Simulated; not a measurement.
Task: Predict a relaxed structure of TiCp2(CO3) (C11H10O3Ti), charge 0, singlet, at r2SCAN-D4/def2-SVP.

Result: 
```xyz
25

Ti    0.193   -0.192   -0.040
C    -0.116    2.185    0.204
C     0.777    1.971   -0.874
C     1.963    1.383   -0.352
C     1.790    1.207    1.038
C     0.494    1.683    1.385
H    -1.109    2.628    0.135
H     0.590    2.203   -1.924
H     2.819    1.052   -0.939
H     2.492    0.717    1.713
H     0.054    1.675    2.384
C    -2.083   -0.078    0.656
C    -1.613   -1.369    0.999
C    -1.306   -2.060   -0.201
C    -1.577   -1.197   -1.288
C    -2.050    0.036   -0.764
H    -2.399    0.696    1.356
H    -1.455   -1.753    2.008
H    -0.857   -3.050   -0.268
H    -1.380   -1.418   -2.337
H    -2.343    0.909   -1.348
O     1.282   -1.104   -1.351
C     1.843   -1.873   -0.399
O     2.675   -2.724   -0.581
O     1.314   -1.530    0.790
```
The metal has 12 neighbours: C 2.41 Å, C 2.39 Å, C 2.39 Å, C 2.38 Å, C 2.37 Å, C 2.38 Å, C 2.39 Å, C 2.40 Å, C 2.39 Å, C 2.37 Å, O 1.93 Å, O 1.93 Å. This is one stationary point.

Time and hardware: the r2SCAN-D4/def2-SVP relaxation behind this (25 atoms in its input) took 45 s of wall time on one NVIDIA H100 GPU, with 2 threads of AMD EPYC 7R13. The host and GPU were shared, so the time is rough. The program was a development build.
